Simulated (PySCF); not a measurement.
C3H6BClTe.
Atom-mapped SMILES: `[CH2:1]=[CH:2][Te:3][CH2:4][BH:5][Cl:6]` (hydrogens: H7, H8 on C1; H9 on C2; H10, H11 on C4; H12 on B5)

Computed with PBE0-D3(BJ)/def2-SVP geometry optimisation, gas phase, def2 core potentials past Kr in PySCF.

Question: List the bond lengths, angles and torsions at this level.

Answer: 
```tsv
bond	length (Å)
C1=C2	1.332
C2–Te3	2.108
Te3–C4	2.201
C4–B5	1.542
B5–Cl6	1.779
C1–H7	1.095
C1–H8	1.095
C2–H9	1.096
C4–H10, C4–H11	1.097
B5–H12	1.205
```

Bonds in one row agree within 0.01 Å and their mean is given. A selection of angles:
```tsv
angle	degrees
C2–C1–H7	120.2
C2–C1–H8	122.9
H7–C1–H8	116.9
C1–C2–Te3	122.9
C1–C2–H9	122.5
Te3–C2–H9	114.5
C2–Te3–C4	95.6
Te3–C4–B5	88.3
Te3–C4–H10	107.9
Te3–C4–H11	105.2
B5–C4–H10	120.7
B5–C4–H11	117.6
H10–C4–H11	112.3
C4–B5–Cl6	120.7
C4–B5–H12	122.1
Cl6–B5–H12	117.1
```

Torsions: C1–C2–Te3–C4 133° (anticlinal); C2–Te3–C4–B5 87° (synclinal); Te3–C4–B5–Cl6 -98° (anticlinal). The mirror-image conformer, all signs reversed, is as good.

The C–Te distances run from 2.108 Å (C2–Te3, drawn single) to 2.201 Å (Te3–C4, drawn single), a spread of 0.093 Å. B5 (three-coordinate boron) is planar (angles 122.1°, 120.7° and 117.1°, sum 359.8°, 0.04 Å off the plane of its three neighbours). Of the pairs four or more bonds apart, Cl6···H9 is among the closest relative to their van der Waals radii: 2.71 Å, 92 % of the sum of Bondi's values.

Point group: C1 (no symmetry element, even within 0.4 Å). Whether it is a minimum is left open (no frequencies). The numbers are those of one conformer.

The run took 3.3 min of wall time on an Intel Xeon Platinum 8259CL at 2.50 GHz with one thread, shared host with 32 logical CPUs at a one-minute load of 28, and the process peaked at 0.54 GiB of memory. This is the geometry optimisation.
